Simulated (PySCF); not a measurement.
PySCF job for C3H6AlClO, SMILES C=C[CH2][Al]([OH])[Cl], ωB97X/def2-TZVP. Coordinates come from a B3LYP-D3(BJ)/def2-SVP optimisation. Other conformers were not sampled.

```python
import numpy as np
from pyscf import gto, scf, dft, lo
from pyscf.data import radii
from pyscf.prop.polarizability import rks as pol

mol = gto.M(
    atom='''
    Al    0.08366471   -0.29375382    0.62997709
    C    -0.04389273   -1.27848236   -1.04528274
    C     0.09279060   -0.18980608   -2.07158783
    C     1.24328659    0.26285853   -2.59295608
    H    -0.99333443   -1.82491440   -1.15017402
    H     0.79206510   -1.99489672   -1.09262409
    H    -0.84021778    0.30983898   -2.36346135
    H     2.20694589   -0.18992467   -2.33558817
    H     1.25641141    1.09367034   -3.30255120
    Cl   -1.48553812    0.96239045    1.28735617
    O     1.53095947   -0.35923977    1.51723136
    H     1.74385421    0.17088606    2.29075077
    ''',
    basis='def2-TZVP',
    charge=0,
    spin=0,
    max_memory=1600,
    verbose=4,
)
mf = dft.RKS(mol, xc='wb97x').density_fit(auxbasis='def2-universal-jkfit')
mf.grids.level = 3
mf.conv_tol = 1e-10
mf.max_cycle = 100
mf.kernel()
mf.analyze()

# [left out here: the lines that compute and print the populations, bond orders and multipoles]
```

Output:

```
PySCF version 2.14.0

[INPUT] verbose = 4
[INPUT] num. atoms = 12
[INPUT] num. electrons = 62
[INPUT] charge = 0
[INPUT] spin (= nelec alpha-beta = 2S) = 0
[INPUT] symmetry False subgroup None
[INPUT] Mole.unit = angstrom
[INPUT] Symbol           X                Y                Z      unit          X                Y                Z       unit  Magmom
[INPUT]  1 Al     0.083664710000  -0.293753820000   0.629977090000 AA    0.158103388191  -0.555114267845   1.190484164850 Bohr   0.0
[INPUT]  2 C     -0.043892730000  -1.278482360000  -1.045282740000 AA   -0.082945238559  -2.415981515488  -1.975298101335 Bohr   0.0
[INPUT]  3 C      0.092790600000  -0.189806080000  -2.071587830000 AA    0.175348820934  -0.358681507977  -3.914733641682 Bohr   0.0
[INPUT]  4 C      1.243286590000   0.262858530000  -2.592956080000 AA    2.349471149444   0.496730631206  -4.899976844226 Bohr   0.0
[INPUT]  5 H     -0.993334430000  -1.824914400000  -1.150174020000 AA   -1.877130022801  -3.448588416775  -2.173513893390 Bohr   0.0
[INPUT]  6 H      0.792065100000  -1.994896720000  -1.092624090000 AA    1.496786111826  -3.769808447593  -2.064760287202 Bohr   0.0
[INPUT]  7 H     -0.840217780000   0.309838980000  -2.363461350000 AA   -1.587781489190   0.585510814915  -4.466294657495 Bohr   0.0
[INPUT]  8 H      2.206945890000  -0.189924670000  -2.335588170000 AA    4.170523303834  -0.358905610598  -4.413621981074 Bohr   0.0
[INPUT]  9 H      1.256411410000   1.093670340000  -3.302551200000 AA    2.374273464679   2.066737413160  -6.240917280354 Bohr   0.0
[INPUT] 10 Cl    -1.485538120000   0.962390450000   1.287356170000 AA   -2.807260194401   1.818654375397   2.432750586069 Bohr   0.0
[INPUT] 11 O      1.530959470000  -0.359239770000   1.517231360000 AA    2.893094106109  -0.678864778352   2.867151738001 Bohr   0.0
[INPUT] 12 H      1.743854210000   0.170886060000   2.290750770000 AA    3.295406858070   0.322927851906   4.328891574937 Bohr   0.0

nuclear repulsion = 321.770165894879
number of shells = 94
number of NR pGTOs = 358
number of NR cGTOs = 234
basis = def2-TZVP
ecp = {}


[settings echo left out]
init E= -896.341788659741
  HOMO = -0.266943930476252  LUMO = -0.0507119391047085  gap/eV = 5.88397
cycle= 1 E= -895.809664283927  delta_E= 0.532  |g|= 0.796  |ddm|= 2.62
  HOMO = -0.280223969944922  LUMO = 0.0475311533543071  gap/eV = 8.91867
cycle= 2 E= -895.796268605056  delta_E= 0.0134  |g|= 0.921  |ddm|= 0.88
  HOMO = -0.339751912158988  LUMO = 0.0441240703386925  gap/eV = 10.44580
cycle= 3 E= -895.939246189658  delta_E= -0.143  |g|= 0.0689  |ddm|= 0.434
  HOMO = -0.343892791949855  LUMO = 0.0473537278439637  gap/eV = 10.64636
cycle= 4 E= -895.940527613664  delta_E= -0.00128  |g|= 0.032  |ddm|= 0.0959
  HOMO = -0.341271890367032  LUMO = 0.0477798373392587  gap/eV = 10.58664
cycle= 5 E= -895.940777262303  delta_E= -0.00025  |g|= 0.0053  |ddm|= 0.036
  HOMO = -0.341260644517249  LUMO = 0.0480824308094396  gap/eV = 10.59456
cycle= 6 E= -895.940796768695  delta_E= -1.95e-05  |g|= 0.00154  |ddm|= 0.0158
  HOMO = -0.341233051041712  LUMO = 0.0479894311143675  gap/eV = 10.59128
cycle= 7 E= -895.940798494212  delta_E= -1.73e-06  |g|= 0.000969  |ddm|= 0.00453
  HOMO = -0.341246979518978  LUMO = 0.0480227867330269  gap/eV = 10.59257
cycle= 8 E= -895.940798876566  delta_E= -3.82e-07  |g|= 0.000267  |ddm|= 0.00178
  HOMO = -0.341255075139173  LUMO = 0.0480336916551489  gap/eV = 10.59309
cycle= 9 E= -895.940798927857  delta_E= -5.13e-08  |g|= 9.45e-05  |ddm|= 0.00085
  HOMO = -0.341245079848818  LUMO = 0.0480331280709661  gap/eV = 10.59280
cycle= 10 E= -895.940798932976  delta_E= -5.12e-09  |g|= 2.48e-05  |ddm|= 0.000257
  HOMO = -0.341247978304345  LUMO = 0.0480316710852536  gap/eV = 10.59284
cycle= 11 E= -895.940798933521  delta_E= -5.45e-10  |g|= 1.22e-05  |ddm|= 9.07e-05
  HOMO = -0.341246395637199  LUMO = 0.0480321204839582  gap/eV = 10.59281
cycle= 12 E= -895.940798933578  delta_E= -5.78e-11  |g|= 3.83e-06  |ddm|= 2.14e-05
  HOMO = -0.341246402233658  LUMO = 0.0480320114479298  gap/eV = 10.59281
Extra cycle  E= -895.940798933581  delta_E= -2.73e-12  |g|= 3.82e-06  |ddm|= 6.89e-06
converged SCF energy = -895.940798933581
**** SCF Summaries ****
Total Energy =                        -895.940798933581164
Nuclear Repulsion Energy =             321.770165894879199
One-electron Energy =                -1875.078063439876360
Two-electron Energy =                  657.367098611415940
Two-electron Coulomb Energy =          731.446666120451823
DFT Exchange-Correlation Energy =      -74.079567509035883
HOMO-LUMO gap [eV] =                    10.592805183942930
**** MO energy ****
MO #1   energy= -101.475712331274  occ= 2
MO #2   energy= -56.0624789202555  occ= 2
MO #3   energy= -19.1857021469751  occ= 2
MO #4   energy= -10.2789078273381  occ= 2
MO #5   energy= -10.2548055687336  occ= 2
MO #6   energy= -10.2536224755665  occ= 2
MO #7   energy= -9.52712449176826  occ= 2
MO #8   energy= -7.2839896823721   occ= 2
[...]
pop of  2 C 5s            0.00008
pop of  2 C 2px           1.09186
pop of  2 C 2py           1.00465
pop of  2 C 2pz           0.97195
pop of  2 C 3px           0.00341
pop of  2 C 3py           0.00343
pop of  2 C 3pz           0.00385
pop of  2 C 4px           0.00061
pop of  2 C 4py           0.00038
pop of  2 C 4pz           0.00031
pop of  2 C 3dxy          0.00151
pop of  2 C 3dyz          0.00114
pop of  2 C 3dz^2         0.00159
pop of  2 C 3dxz          0.00090
pop of  2 C 3dx2-y2       0.00137
pop of  2 C 4dxy          0.00026
pop of  2 C 4dyz          0.00018
pop of  2 C 4dz^2         0.00012
pop of  2 C 4dxz          0.00026
pop of  2 C 4dx2-y2       0.00019
pop of  2 C 4f-3          0.00056
pop of  2 C 4f-2          0.00032
pop of  2 C 4f-1          0.00023
pop of  2 C 4f+0          0.00026
pop of  2 C 4f+1          0.00011
pop of  2 C 4f+2          0.00042
pop of  2 C 4f+3          0.00010
pop of  3 C 1s            1.99991
pop of  3 C 2s            1.01762
pop of  3 C 3s            0.00294
pop of  3 C 4s            0.00045
pop of  3 C 5s            0.00007
pop of  3 C 2px           1.07684
pop of  3 C 2py           1.08710
pop of  3 C 2pz           1.07696
pop of  3 C 3px           0.00498
pop of  3 C 3py           0.00429
pop of  3 C 3pz           0.00480
pop of  3 C 4px           0.00058
pop of  3 C 4py           0.00043
pop of  3 C 4pz           0.00064
pop of  3 C 3dxy          0.00147
pop of  3 C 3dyz          0.00164
pop of  3 C 3dz^2         0.00056
pop of  3 C 3dxz          0.00140
pop of  3 C 3dx2-y2       0.00114
pop of  3 C 4dxy          0.00012
pop of  3 C 4dyz          0.00015
pop of  3 C 4dz^2         0.00010
pop of  3 C 4dxz          0.00005
pop of  3 C 4dx2-y2       0.00030
pop of  3 C 4f-3          0.00054
pop of  3 C 4f-2          0.00022
pop of  3 C 4f-1          0.00030
pop of  3 C 4f+0          0.00024
pop of  3 C 4f+1          0.00015
pop of  3 C 4f+2          0.00055
pop of  3 C 4f+3          0.00013
pop of  4 H 1s            0.86385
pop of  4 H 2s            0.00370
pop of  4 H 3s            0.00210
pop of  4 H 2px           0.00053
pop of  4 H 2py           0.00025
pop of  4 H 2pz           0.00015
pop of  5 H 1s            0.86090
pop of  5 H 2s            0.00331
pop of  5 H 3s            0.00212
pop of  5 H 2px           0.00040
pop of  5 H 2py           0.00040
pop of  5 H 2pz           0.00013
pop of  6 H 1s            0.87612
pop of  6 H 2s            0.00464
pop of  6 H 3s            0.00244
pop of  6 H 2px           0.00062
pop of  6 H 2py           0.00030
pop of  6 H 2pz           0.00022
pop of  7 H 1s            0.87885
pop of  7 H 2s            0.00439
pop of  7 H 3s            0.00230
pop of  7 H 2px           0.00073
pop of  7 H 2py           0.00022
pop of  7 H 2pz           0.00016
pop of  8 H 1s            0.87053
pop of  8 H 2s            0.00491
pop of  8 H 3s            0.00236
pop of  8 H 2px           0.00004
pop of  8 H 2py           0.00057
pop of  8 H 2pz           0.00048
pop of  9 Cl 1s           1.99999
pop of  9 Cl 2s           1.99974
pop of  9 Cl 3s           1.82086
pop of  9 Cl 4s           0.00088
pop of  9 Cl 5s           0.00018
pop of  9 Cl 2px          1.99992
pop of  9 Cl 2py          1.99992
pop of  9 Cl 2pz          1.99993
pop of  9 Cl 3px          1.79154
pop of  9 Cl 3py          1.82879
pop of  9 Cl 3pz          1.89385
pop of  9 Cl 4px          0.00079
pop of  9 Cl 4py          0.00082
pop of  9 Cl 4pz          0.00116
pop of  9 Cl 5px          0.00043
pop of  9 Cl 5py          0.00030
pop of  9 Cl 5pz          0.00015
pop of  9 Cl 6px          0.00008
pop of  9 Cl 6py          0.00006
pop of  9 Cl 6pz          0.00008
pop of  9 Cl 3dxy         0.00643
pop of  9 Cl 3dyz         0.00181
pop of  9 Cl 3dz^2        0.00219
pop of  9 Cl 3dxz         0.00324
pop of  9 Cl 3dx2-y2      0.00314
pop of  9 Cl 4dxy         0.00049
pop of  9 Cl 4dyz         0.00016
pop of  9 Cl 4dz^2        0.00020
pop of  9 Cl 4dxz         0.00030
pop of  9 Cl 4dx2-y2      0.00032
pop of  9 Cl 4f-3         0.00031
pop of  9 Cl 4f-2         0.00027
pop of  9 Cl 4f-1         0.00009
pop of  9 Cl 4f+0         0.00014
pop of  9 Cl 4f+1         0.00013
pop of  9 Cl 4f+2         0.00008
pop of  9 Cl 4f+3         0.00023
pop of  10 O 1s           1.99996
pop of  10 O 2s           1.61576
pop of  10 O 3s           0.00189
pop of  10 O 4s           0.00073
pop of  10 O 5s           0.00007
pop of  10 O 2px          1.78575
pop of  10 O 2py          1.75682
pop of  10 O 2pz          1.59003
pop of  10 O 3px          0.00493
pop of  10 O 3py          0.00456
pop of  10 O 3pz          0.00366
pop of  10 O 4px          0.00103
pop of  10 O 4py          0.00032
pop of  10 O 4pz          0.00050
pop of  10 O 3dxy         0.00139
pop of  10 O 3dyz         0.00273
pop of  10 O 3dz^2        0.00097
pop of  10 O 3dxz         0.00171
pop of  10 O 3dx2-y2      0.00236
pop of  10 O 4dxy         0.00019
pop of  10 O 4dyz         0.00015
pop of  10 O 4dz^2        0.00006
pop of  10 O 4dxz         0.00031
pop of  10 O 4dx2-y2      0.00029
pop of  10 O 4f-3         0.00002
pop of  10 O 4f-2         0.00019
pop of  10 O 4f-1         0.00032
pop of  10 O 4f+0         0.00011
pop of  10 O 4f+1         0.00018
pop of  10 O 4f+2         0.00025
pop of  10 O 4f+3         0.00004
pop of  11 H 1s           0.63220
pop of  11 H 2s           0.00621
pop of  11 H 3s           0.00607
pop of  11 H 2px          0.00131
pop of  11 H 2py          0.00130
pop of  11 H 2pz          0.00094
 [note: PySCF takes these on meta-Lowdin orbitals]
 ** Mulliken atomic charges  **
charge of    0Al =      1.04843
charge of    1C =     -0.50917
charge of    2C =     -0.08052
charge of    3C =     -0.28667
charge of    4H =      0.12941
charge of    5H =      0.13273
charge of    6H =      0.11565
charge of    7H =      0.11335
charge of    8H =      0.12110
charge of    9Cl =     -0.35900
charge of   10O =     -0.77728
charge of   11H =      0.35197
Dipole moment(X, Y, Z, Debye):  0.41247, -0.51672,  0.10783
Mulliken charges [ 0.6671 -0.4199 -0.1344 -0.3154  0.1393  0.1473  0.145   0.134   0.1335
 -0.2734 -0.5513  0.3281] spin [0. 0. 0. 0. 0. 0. 0. 0. 0. 0. 0. 0.]
lowdin charges [-0.2487 -0.3544 -0.2184 -0.2232  0.1539  0.1629  0.1497  0.1254  0.124
  0.2701 -0.125   0.1837] spin [0. 0. 0. 0. 0. 0. 0. 0. 0. 0. 0. 0.]
meta_lowdin charges [ 1.0484 -0.5092 -0.0805 -0.2867  0.1294  0.1327  0.1156  0.1134  0.1211
 -0.359  -0.7773  0.352 ] spin [0. 0. 0. 0. 0. 0. 0. 0. 0. 0. 0. 0.]
IAO charges [ 1.1826 -0.6422 -0.1145 -0.3411  0.1581  0.1604  0.1457  0.1412  0.1503
 -0.3832 -0.8261  0.3689] spin [0. 0. 0. 0. 0. 0. 0. 0. 0. 0. 0. 0.]
bond order Al1-C2: Mayer 0.946, Wiberg (Lowdin) 1.016
bond order Al1-C3: Mayer 0.079, Wiberg (Lowdin) 0.249
bond order C2-C3: Mayer 0.945, Wiberg (Lowdin) 1.283
bond order C2-C4: Mayer 0.033, Wiberg (Lowdin) 0.227
bond order C3-C4: Mayer 1.887, Wiberg (Lowdin) 2.132
bond order C2-H5: Mayer 0.955, Wiberg (Lowdin) 0.834
bond order Al1-H6: Mayer 0.012, Wiberg (Lowdin) 0.105
bond order C2-H6: Mayer 0.956, Wiberg (Lowdin) 0.821
bond order C3-H7: Mayer 0.952, Wiberg (Lowdin) 0.824
bond order C4-H7: Mayer 0.006, Wiberg (Lowdin) 0.111
bond order C3-H8: Mayer -0.016, Wiberg (Lowdin) 0.112
bond order C4-H8: Mayer 0.974, Wiberg (Lowdin) 0.890
bond order C3-H9: Mayer -0.008, Wiberg (Lowdin) 0.118
bond order C4-H9: Mayer 0.975, Wiberg (Lowdin) 0.895
bond order Al1-Cl10: Mayer 1.176, Wiberg (Lowdin) 1.948
bond order Al1-O11: Mayer 1.215, Wiberg (Lowdin) 1.702
bond order Al1-H12: Mayer 0.029, Wiberg (Lowdin) 0.111
bond order O11-H12: Mayer 0.878, Wiberg (Lowdin) 1.019
dipole / D [ 0.4125 -0.5167  0.1078] traceless quadrupole (Buckingham) / D A [[-3.1343  5.7565  3.6628]
 [ 5.7565  0.8766 -2.0363]
 [ 3.6628 -2.0363  2.2577]]
ESP charges [ 0.8165 -0.4171  0.0136 -0.5492  0.1051  0.1605  0.1117  0.2197  0.1987
 -0.3204 -0.7449  0.4058]
Isotropic polarizability 73.5425664911
Polarizability anisotropy 13.8805987522
 [note: both in bohr^3. PySCF forms this anisotropy from the diagonal elements only, so it depends on the axes; the off-diagonal elements are large here (xz = -10.69), and the true, rotation-invariant anisotropy is larger]
```

Self-consistency was reached.
